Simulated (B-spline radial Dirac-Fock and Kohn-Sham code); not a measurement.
# Scattering functions of Bh⁸⁶⁺

System: bohrium as Bh⁸⁶⁺, [Ar] 3d3 (predicted ground configuration).

Calculated with a B-spline atomic structure program, using Dirac-Fock densities. f₀ is the Fourier transform of the spherical electron density, S the Waller-Hartree incoherent function, and s = sin θ/λ. The electron scattering factor follows from the Mott-Bethe formula f_e = 0.023934 Å⁻¹·(Z − f₀)/s².

```csv
s (Å⁻¹),f₀,S,f_e (Å)
0,21.000,0.000,–
0.06,20.995,0.005,571.789
0.07,20.993,0.007,420.098
0.09,20.989,0.011,254.146
0.11,20.984,0.016,170.141
0.14,20.974,0.027,105.048
0.18,20.957,0.044,63.560
0.22,20.936,0.066,42.559
0.27,20.903,0.099,28.267
0.34,20.846,0.156,17.837
0.43,20.755,0.249,11.164
0.54,20.616,0.389,7.090
0.67,20.413,0.593,4.617
0.84,20.089,0.915,2.948
1.05,19.602,1.390,1.897
1.31,18.885,2.074,1.229
1.63,17.864,3.020,0.803
2.04,16.405,4.316,0.521
2.55,14.502,5.930,0.340
3.19,12.219,7.801,0.223
3.99,9.835,9.785,0.146
4.98,7.776,11.706,0.096
6.23,6.282,13.471,0.062
```

f₀ starts at the number of electrons, 21, and has fallen to half at s ≈ 3.77 Å⁻¹. The sum of ⟨r²⟩ over the electrons is 0.1812 bohr². For an ion f_e diverges as s goes to zero, because of the net charge.
